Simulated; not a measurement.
Values are calculated unless marked as measured or tabulated.
Question: All-electron atom: At III in [Hg] 6p3. Level of theory: Dirac Kohn-Sham, PBE, spin-unpolarised, spherical densities, point nucleus; open shells fill j = l - 1/2 first (a radial shooting solver on a logarithmic mesh with Libxc functionals). Some entries of the table are withheld. Estimate them.

orbital  occ.  eigenvalue (eV)  r(max) (bohr)  <r^2> (bohr^2)
1s1/2       2        -95776.79       0.009289       0.0003248
2s1/2       2        -17361.17        0.05453        0.004850
2p1/2       2        -16692.75        0.03964        0.003395
2p3/2       4        -14091.98        0.04771        0.004571
3s1/2       2        -4248.965         0.1535         0.03139
3p1/2       2        -3947.038         0.1428         0.02843
3p3/2       4        -3360.716         0.1590         0.03470
3d3/2       4        -2870.833         0.1231         0.02633
3d5/2       6        -2747.592         0.1275         0.02801
4s1/2       2        -1014.619         0.3439          0.1489
4p1/2       2              (1)         0.3409          0.1503
4p3/2       4              (2)         0.3733          0.1803
4d3/2       4              (3)         0.3632          0.1847
4d5/2       6              (4)         0.3729          0.1948
4f5/2       6        -215.6676         0.3254          0.2044
4f7/2       8        -209.1736         0.3298          0.2102
5s1/2       2        -204.0913         0.7370          0.6973
5p1/2       2        -156.8639         0.7676          0.7841
5p3/2       4        -127.0423         0.8421          0.9532
5d3/2       4         -59.9940         0.9498           1.386
5d5/2       6         -56.0649         0.9776           1.479
6s1/2       2         -36.5639          1.697           4.013
6p1/2       2         -25.3563          1.922           5.411
6p3/2       1         -21.6369          2.144           6.715

Answer: 
(1) 4p1/2 eigenvalue (eV): -882.2722
(2) 4p3/2 eigenvalue (eV): -735.8523
(3) 4d3/2 eigenvalue (eV): -521.8273
(4) 4d5/2 eigenvalue (eV): -494.5343

Cost: the run behind this took 0.26 s on one thread (processor not recorded).
